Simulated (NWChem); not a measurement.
System meant: BNH₃ClF₂; SMILES of its parts FB(F)Cl.N

Input file for NWChem:

```
start job
memory heap 200 mb stack 900 mb global 1100 mb
geometry units angstroms noautoz
  B      0.188141     0.330936    -0.000112
  F      0.719727     0.839951     1.145590
  F      0.718725     0.841119    -1.145798
  Cl     0.048591    -1.509555    -0.000955
  N     -1.381758     0.844990     0.001113
  H     -1.854475     0.525648    -0.845819
  H     -1.422219     1.866191     0.040908
  H     -1.874132     0.459903     0.808570
end
basis spherical
  B library def2-svp
  F library def2-svp
  Cl library def2-svp
  N library def2-svp
  H library def2-svp
end
dft
  odft
  mult 2
  xc pbe0
  iterations 150
  mulliken
end
task dft energy
```

End of the output:

```
 Summary of "ao basis" -> "" (spherical)
 ------------------------------------------------------------------------------
       Tag                 Description            Shells   Functions and Types
 ---------------- ------------------------------  ------  ---------------------
 B                          def2-svp                 6       14   3s2p1d
 F                          def2-svp                 6       14   3s2p1d
 Cl                         def2-svp                 8       18   4s3p1d
 N                          def2-svp                 6       14   3s2p1d
 H                          def2-svp                 3        5   2s1p

                                 NWChem DFT Module
                                 -----------------

 Summary of "ao basis" -> "ao basis" (spherical)
 ------------------------------------------------------------------------------
       Tag                 Description            Shells   Functions and Types
 ---------------- ------------------------------  ------  ---------------------
 B                          def2-svp                 6       14   3s2p1d
 F                          def2-svp                 6       14   3s2p1d
 Cl                         def2-svp                 8       18   4s3p1d
 N                          def2-svp                 6       14   3s2p1d
 H                          def2-svp                 3        5   2s1p

  number of electrons :                   50
  multiplicity        :                    2
 ------------------------------------------------------------------------
  no. of electrons and multiplicity not compatible                  50
 ------------------------------------------------------------------------
 ------------------------------------------------------------------------
  current input line :
    27: task dft energy
 ------------------------------------------------------------------------
 ------------------------------------------------------------------------
 There is an error in the input file
 ------------------------------------------------------------------------
 For more information see the NWChem manual at https://nwchemgit.github.io

0: no. of electrons and multiplicity not compatible:Received an Error in Communication
```

Problem. What is wrong, and how is it mended?

Solution. The program refused the input. Cause: the multiplicity doesn't fit the number of electrons (an even count wants an odd multiplicity, and the reverse). This input runs:
```
start job
memory heap 200 mb stack 900 mb global 1100 mb
geometry units angstroms noautoz
  B      0.188141     0.330936    -0.000112
  F      0.719727     0.839951     1.145590
  F      0.718725     0.841119    -1.145798
  Cl     0.048591    -1.509555    -0.000955
  N     -1.381758     0.844990     0.001113
  H     -1.854475     0.525648    -0.845819
  H     -1.422219     1.866191     0.040908
  H     -1.874132     0.459903     0.808570
end
basis spherical
  * library def2-svp
end
dft
  xc pbe0
  iterations 150
  mulliken
end
task dft energy
```
It converges to -740.69742 Ha (PBE0/def2-SVP).
